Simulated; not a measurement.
Relaxation of a periodic cell of 36 atoms, H3C2N (contents 6 CH3CN, density as packed 0.78 g/cm³ with natural masses), to a largest force component of 0.3 eV/Å in at most 15 steps.

Method: DFT PBE-D3(BJ), scalar-relativistic, plane waves, PAW. Settings: accuracy low, cutoff 420 eV, k mesh 1x1x1, fermi-dirac smearing 0.02 eV, no spin polarisation.

```xyz
36
Lattice="8.0517 0.0000 0.0000 0.0000 8.0517 0.0000 0.0000 0.0000 8.0517" Properties=species:S:1:pos:R:3:forces:R:3
C 6.069 4.903 3.547 -0.25 -0.36 0.23
C 5.398 4.020 4.498 -0.69 -0.80 0.93
N 4.856 3.308 5.264 0.86 1.12 -1.08
H 7.132 4.659 3.495 0.13 0.04 -0.08
H 5.632 4.787 2.554 -0.11 0.07 -0.22
H 5.962 5.943 3.860 0.05 0.14 -0.12
C 4.107 7.208 5.802 -0.45 -0.16 0.39
C 4.185 6.666 7.156 -0.22 -0.57 1.51
N 4.248 6.228 8.248 0.04 0.68 -1.70
H 4.059 8.298 5.837 -0.07 0.18 0.12
H 4.987 6.913 5.227 -0.26 0.12 -0.17
H 3.215 6.833 5.298 -0.21 -0.01 -0.05
C 7.516 1.418 1.089 -0.25 0.06 0.50
C 7.348 1.053 2.493 -0.16 -0.47 1.19
N 7.213 0.757 3.626 -0.04 0.44 -1.68
H 8.458 1.952 0.950 0.11 -0.03 -0.04
H 7.523 0.522 0.466 0.19 -0.04 0.15
H 6.696 2.063 0.768 -0.21 0.16 -0.04
C 7.027 6.966 6.475 0.78 -0.45 0.32
C 7.832 6.288 7.487 0.81 -0.73 0.99
N 8.481 5.740 8.304 -1.06 0.64 -1.25
H 6.175 6.344 6.193 0.48 -0.18 0.30
H 6.655 7.916 6.865 -0.09 0.10 -0.08
H 7.629 7.162 5.585 0.11 0.18 -0.13
C 3.794 1.290 3.091 -0.56 -0.31 -0.32
C 2.674 0.557 2.504 -1.05 -0.78 -0.63
N 1.772 -0.034 2.030 1.61 0.84 0.86
H 4.499 1.585 2.312 0.11 0.02 -0.11
H 3.431 2.187 3.596 0.00 0.06 0.11
H 4.313 0.662 3.818 0.11 0.08 -0.03
C 0.453 3.295 5.225 0.35 -0.22 0.30
C 1.148 2.324 6.067 0.69 -0.91 0.77
N 1.708 1.541 6.746 -0.83 1.15 -1.11
H 1.162 4.024 4.829 0.19 0.14 0.01
H -0.035 2.787 4.391 -0.04 -0.23 0.00
H -0.305 3.822 5.808 -0.06 0.03 0.17
```

Where does it end, and by what steps?

It did not converge within its limit. Limits of this set-up: coarse k mesh, low accuracy level. After 14 steps the energy has fallen by 1.496 eV; H28 moved furthest, 1.80 Å.

```tsv
step	energy less start (eV)	largest force component (eV/Å)	accepted
0	0.0000	1.695	yes
1	-0.4702	0.385	yes
2	-0.6969	0.479	yes
3	-0.8555	0.456	yes
4	-0.9581	0.667	yes
5	-1.0461	0.682	yes
6	-1.1278	0.487	yes
7	-1.1931	0.355	yes
8	-1.2447	0.427	yes
9	-1.2927	0.516	yes
10	-1.3357	0.641	yes
11	-1.3819	0.528	yes
12	-1.4287	0.518	yes
13	-1.4680	0.493	yes
14	-1.4955	0.551	yes
```

```xyz
36
Lattice="8.0517 0.0000 0.0000 0.0000 8.0517 0.0000 0.0000 0.0000 8.0517" Properties=species:S:1:pos:R:3
C 6.414 5.347 2.869
C 5.449 4.714 3.748
N 4.665 4.217 4.453
H 7.099 4.608 2.433
H 5.892 5.870 2.050
H 7.006 6.096 3.416
C 3.784 7.202 6.178
C 4.465 7.238 7.461
N 5.026 7.289 8.484
H 2.843 7.774 6.248
H 4.423 7.670 5.412
H 3.575 6.159 5.881
C 7.343 1.387 1.508
C 6.762 0.985 2.772
N 6.275 0.673 3.781
H 7.720 2.420 1.545
H 8.181 0.728 1.251
H 6.584 1.317 0.716
C 7.730 6.653 6.409
C 8.122 5.706 7.436
N 8.417 4.923 8.243
H 6.784 6.327 5.957
H 7.574 7.647 6.848
H 8.494 6.738 5.623
C 3.165 1.332 2.549
C 2.252 0.388 3.159
N 1.526 -0.372 3.666
H 2.900 1.487 1.493
H 3.140 2.290 3.086
H 4.189 0.936 2.617
C 0.686 2.975 5.334
C 1.244 2.199 6.423
N 1.676 1.556 7.289
H 1.404 3.738 5.005
H 0.446 2.305 4.499
H -0.241 3.463 5.662
```

The run took 54 s on 1 thread of Intel(R) Xeon(R) Platinum 8175M CPU @ 2.50GHz (Skylake/Cascade Lake), on a shared host, peak memory 0.6 GiB.
